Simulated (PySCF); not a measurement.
**Interval between two levels of At by level of theory**

At [Xe] 4f14 5d10 6s2 6p5 [2P3/2, M_J = 3/2] → At [Xe] 4f14 5d10 6s1 6p6 [2S1/2, M_J = 1/2], as a difference of total energies. Calculation: PySCF 2.14, in x2c-TZVPall-2c; the two-component X2C-1e Hamiltonian. Correlated levels: [Kr] 4d10 4f14 frozen; the 24 highest virtual spinors dropped. "Screened" scales the spin-orbit matrix elements by Boettger's factors to mimic the two-electron term; Breit and QED terms are absent.

```
                    method  interval between two levels (cm⁻¹)
 GHF (screened spin-orbit)                              124450
GMP2 (screened spin-orbit)                              108110
```
